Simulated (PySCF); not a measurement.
Compound: In(NHMe2)H3, C₂H₁₀InN.
SMILES: `[H][In]([H])([H])<-[NH](C)C`

A linear-response calculation (PySCF, def2-SVPD basis, gas phase, vertical, core orbitals frozen in the response) gave these numbers; the functional is withheld.

Orbital energies (eV): HOMO-3 -12.50, HOMO-2 -9.63, HOMO-1 -8.66, HOMO -8.64, LUMO 0.54, LUMO+1 0.98, LUMO+2 1.61.

```
state  E (eV)      f  main configurations (H = HOMO, L = LUMO)
   S1    6.15  0.012                    H→L (69%), H→L+1 (20%)
   S2    6.22  0.017                H-1→L (64%), H-1→L+1 (22%)
   S3    6.97  0.123                    H→L+1 (71%), H→L (18%)
   S4    7.00  0.143   H-1→L+1 (58%), H-1→L (18%), H-2→L (14%)
   S5    7.07  0.049                H-2→L (74%), H-1→L+1 (11%)
   S6    7.44  0.028   H→L+2 (40%), H-1→L+5 (18%), H→L+6 (15%)
```

Triplets, Tamm–Dancoff:

```tsv
state	E (eV)	λ (nm)	main configurations (H = HOMO, L = LUMO)
T1	5.71	217.2	H→L (64%), H→L+1 (17%), H→L+3 (11%)
T2	5.73	216.4	H-1→L (61%), H-1→L+1 (17%), H-1→L+3 (12%)
T3	6.50	190.7	H→L+1 (42%), H→L+3 (12%), H→L+8 (10%)
T4	6.53	189.9	H-1→L+1 (48%), H-1→L+3 (14%), H-1→L+7 (10%)
```

Vertical ionisation energy by ΔSCF with the same functional: 9.58 eV. Mean static polarisability: 79.0 au.

Question: Which of these was used?
A. B3LYP
B. CAM-B3LYP
C. PBE
D. HF

Answer: B. CAM-B3LYP is range-separated, 19% exact exchange at short range and 65% at long range (ω = 0.33 bohr⁻¹). In this run −ε(HOMO) = 8.64 eV differs from the ΔSCF value by -0.94 eV, and S1 differs from the orbital gap of 9.18 eV by -3.04 eV. The ratio −ε(HOMO)/IP is 0.90. Usual ranges for neutral molecules in this basis: 0.85 to 0.93 with CAM-B3LYP, 0.5 to 0.7 with PBE, 0.67 to 0.83 with B3LYP; with Hartree–Fock the ratio is 1 or more (Koopmans' value less the relaxation energy is the ΔSCF value). The other options: PBE, a GGA without exact exchange; HF, time-dependent Hartree–Fock, 100% exact exchange; B3LYP, a global hybrid with 20% exact exchange.

The calculation used TDDFT CAM-B3LYP/def2-SVPD, vertical, gas phase, core orbitals frozen in the response, def2 core potentials past Kr in PySCF 2.14.0, density-fitted response routines. Geometry: PBE0-D3(BJ)/def2-SVP; no solvent, vibrations or thermal averaging. Spin–orbit coupling is left out.

The TDDFT CAM-B3LYP/def2-SVPD run behind this (14 atoms in its input) took 2.9 min of wall time on one thread of Arm Neoverse V1, with a peak memory of 0.99 GiB. The host was shared with other jobs, which can slow a run.
